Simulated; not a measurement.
Geometry optimisation, RKS r2SCAN-D4/STO-3G.

Input file:

```yaml
crystal:
  periodic: [false, false, false]
  atoms:
    - { symbol: B, position_ang: [-0.9871, 1.3747, -0.0959] }
    - { symbol: B, position_ang: [-0.0698, 0.072, -0.0102] }
    - { symbol: C, position_ang: [0.5744, -0.3046, 1.3682] }
    - { symbol: C, position_ang: [0.2501, -0.8031, -1.3116] }
    - { symbol: H, position_ang: [-1.22, 2.0789, 0.8318] }
    - { symbol: H, position_ang: [-1.5402, 1.7274, -1.1363] }
    - { symbol: H, position_ang: [-0.1569, -0.4799, 2.1443] }
    - { symbol: H, position_ang: [1.297, 0.5439, 1.7121] }
    - { symbol: H, position_ang: [1.2244, -1.2082, 1.3226] }
    - { symbol: H, position_ang: [-0.7934, -1.2011, -1.6537] }
    - { symbol: H, position_ang: [0.8325, -1.6696, -1.0554] }
    - { symbol: H, position_ang: [0.6658, -0.1855, -2.0819] }
basis:
  gaussian: { orbitals: STO-3G }
hamiltonian:
  xc: r2scan
  dispersion: d4
relax:
  f_tol: 0.015
  max_steps: 40
```

Run as:

```bash
$ dft run input.yaml --threads 1 --pin off --max-ram 2048MiB --backend cpu --events-out ev --progress --plain --runs-dir out
```

Problem. Where does it end, and by what steps?

Solution. The run converged. Limits of this set-up: minimal basis. After 11 steps the energy has fallen by 1.121 eV; H6 moved furthest, 1.24 Å.

```json
{"step": "0", "energy less start (eV)": "0.0000", "largest force component (eV/Å)": "3.425", "accepted": "yes"}
{"step": "1", "energy less start (eV)": "-0.4876", "largest force component (eV/Å)": "1.197", "accepted": "yes"}
{"step": "2", "energy less start (eV)": "-0.5812", "largest force component (eV/Å)": "0.387", "accepted": "yes"}
{"step": "3", "energy less start (eV)": "-0.6524", "largest force component (eV/Å)": "1.032", "accepted": "yes"}
{"step": "4", "energy less start (eV)": "-0.7923", "largest force component (eV/Å)": "0.939", "accepted": "yes"}
{"step": "5", "energy less start (eV)": "-0.9440", "largest force component (eV/Å)": "0.615", "accepted": "yes"}
{"step": "6", "energy less start (eV)": "-1.0518", "largest force component (eV/Å)": "0.267", "accepted": "yes"}
{"step": "7", "energy less start (eV)": "-1.1116", "largest force component (eV/Å)": "0.119", "accepted": "yes"}
{"step": "8", "energy less start (eV)": "-1.1183", "largest force component (eV/Å)": "0.180", "accepted": "yes"}
{"step": "9", "energy less start (eV)": "-1.1213", "largest force component (eV/Å)": "0.020", "accepted": "yes"}
{"step": "10", "energy less start (eV)": "-1.1214", "largest force component (eV/Å)": "0.018", "accepted": "yes"}
{"step": "11", "energy less start (eV)": "-1.1214", "largest force component (eV/Å)": "0.006", "accepted": "yes"}
```

```xyz
12
Properties=species:S:1:pos:R:3
B -1.032 1.432 -0.109
B -0.079 0.114 -0.006
C 0.391 -0.454 1.396
C 0.412 -0.649 -1.305
H -0.590 2.522 -0.133
H -2.205 1.352 -0.165
H -0.263 -0.199 2.239
H 1.376 -0.004 1.609
H 0.543 -1.542 1.379
H -0.311 -1.461 -1.492
H 1.391 -1.129 -1.165
H 0.444 -0.036 -2.215
```

Run time: 22 s on 1 CPU thread of a shared host.
